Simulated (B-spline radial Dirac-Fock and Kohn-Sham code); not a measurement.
# L3 emission of Fr⁶⁺

System: the Fr⁶⁺ ion, configuration [Xe] 4f14 5d10 6s2 6p1.

Calculated with a radial finite-basis atomic code, using one-electron (LDA, Dirac) transition rates at Dirac-Fock energies.

```csv
line,multipole,energy (eV),width (meV),share (%)
Lℓ (L3-M1),E1,10371.1,116,4.24
L3-M2,E2,10703.5,1.44,0.0524
L3-M3,E2,11362.2,1.30,0.0474
Lα2 (L3-M4),E1,11893.8,214,7.80
Lα1 (L3-M5),E1,12029.0,1880,68.6
Lβ6 (L3-N1),E1,13869.5,29.5,1.07
Lβ15 (L3-N4),E1,14422.9,41.2,1.50
Lβ2 (L3-N5),E1,14454.1,375,13.7
L3-N7,E2,14774.9,2.41,0.0880
Lβ7 (L3-O1),E1,14790.5,7.10,0.259
L3-O4,E1,14967.4,7.02,0.256
Lβ5 (L3-O5),E1,14972.5,63.9,2.33
L3-P1,E1,15010.3,1.58,0.0575
```

The listed lines hold 100.0 % of the radiative rate. The radiative width is 2.75 eV in the length form and 2.78 eV in the velocity form; the two differ because the transition energies are not eigenvalue differences of the potential that gave the orbitals.
